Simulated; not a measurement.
Reactions of `C[S][Ge][NH2]`.

Gas-phase electronic energies from the program, PBE0-D4/def2-TZVP geometries. CCSD(T)/CBS adds triple-zeta CCSD(T) − MP2 to the extrapolated MP2 energy (def2 sets, frozen cores). This one scheme is used for every species, atoms too. Functionals use def2-TZVPP. B3LYP here is the variant with VWN-RPA as its local correlation; programs differ in this. Open shells (•) are unrestricted, without spin–orbit coupling. Spin–orbit coupling would lower the free atoms: a little for C, S; clearly for Ge. Bonds to Ge, Se are less sure, by a few kJ/mol each and by 10 to 20 or more in all where they break to atoms, as the def2 sets lack core-valence functions. Scalar relativity is left out up to krypton. One conformer a species, not always the lowest.

| reaction | ωB97M-V (kJ/mol) | B3LYP-D4 (kJ/mol) | ωB97X-V (kJ/mol) | MP2/CBS(def2) (kJ/mol) | CCSD(T)/CBS(def2) (kJ/mol) |
| --- | --- | --- | --- | --- | --- |
| `C[S][Ge][NH2]` + `[OH][GeH]([F])[F]` → `C[O][GeH]([F])[F]` + `[NH2][Ge][SH]` | 38 | 35 | 35 | 49 | 41 |
| `C[S][Ge][NH2]` + H₂O → `C[S][Ge][OH]` + NH₃ | -22 | -23 | -22 | -15 | -17 |
| `C[S][Ge][NH2]` + CH₃OH → `C[O][Ge][NH2]` + CH₃SH | 8 | 11 | 5 | 15 | 12 |
| `C[S][Ge][NH2]` → C• + Ge• + 5 H• + N• + S• | 3075 | 3073 | 3079 | 3104 | 3071 |
| `C[S][Ge][NH2]` + `O[SiH3]` → `[NH2][Ge][O][SiH3]` + CH₃SH | -6 | -4 | -9 | 2 | -2 |
| `C[S][Ge][NH2]` + H–F → `C[S][Ge][F]` + NH₃ | -54 | -57 | -55 | -36 | -42 |
| `C[S][Ge][NH2]` → `[CH2]` (triplet) + `[NH2][Ge][SH]` | 421 | 413 | 430 | 436 | 421 |
| `C[S][Ge][NH2]` + `C[SiH2]O[SiH2]F` → `C[S][Ge][F]` + `C[SiH2]O[SiH2]N` | 35 | 33 | 36 | 50 | 46 |
| `C[S][Ge][NH2]` + H₂O → `[NH2][Ge][OH]` + CH₃SH | 13 | 18 | 10 | 27 | 22 |
| `C[S][Ge][NH2]` + `FB[SeH]` → `C[Se]BF` + `[NH2][Ge][SH]` | -13 | -13 | -12 | -12 | -13 |

Largest T1 diagnostic: 0.015, for `C[S][Ge][F]`.

Wall times of runs on species here (2 to 14 atoms): PBE0-D4/def2-TZVPP single point (20 runs), 0.15 to 7.5 s each on 2 to 4 threads; B97M-V/def2-TZVPP single point (17 runs), 0.45 to 17 s each on 2 to 4 threads; CCSD(T)/def2-TZVPP single point (20 runs), 0.25 s to 12 min each on 2 to 4 threads, plus one NVIDIA H100 GPU for 3 of the runs; PBE0-D4/def2-TZVP vibrational analysis (17 runs), 0.8 s to 4.7 min each on 2 to 4 threads. They ran on various AMD EPYC, Arm Neoverse and Intel Xeon processors (where recorded). Some hosts and some GPUs were shared, and the program was a development build.
